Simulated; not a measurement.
A geometry relaxed with B3LYP-D3(BJ)/def2-TZVP run with an electronic-structure code, charge 0, multiplicity 1:

```xyz
7

C      0.2780     1.0625    -1.3798
C     -0.0138     0.2161    -0.5738
N     -0.3842    -0.7892     0.2182
C     -0.1908    -0.7635     1.4753
H      0.5410     1.8168    -2.0783
H     -0.5164    -1.6151     2.0643
H      0.2862     0.0724     1.9908
```

Task: Write the SMILES and the bond lengths and angles.

Result: `C#CN=C`
Bonds (Å): C1–C2 1.205, C1–H5 1.061, C2–N3 1.332, N3–C4 1.272, C4–H6 1.085, C4–H7 1.092. Angles (°): C2–C1–H5 179.2, C1–C2–N3 174.4, C2–N3–C4 122.0, N3–C4–H6 118.3, N3–C4–H7 123.3, H6–C4–H7 118.4.
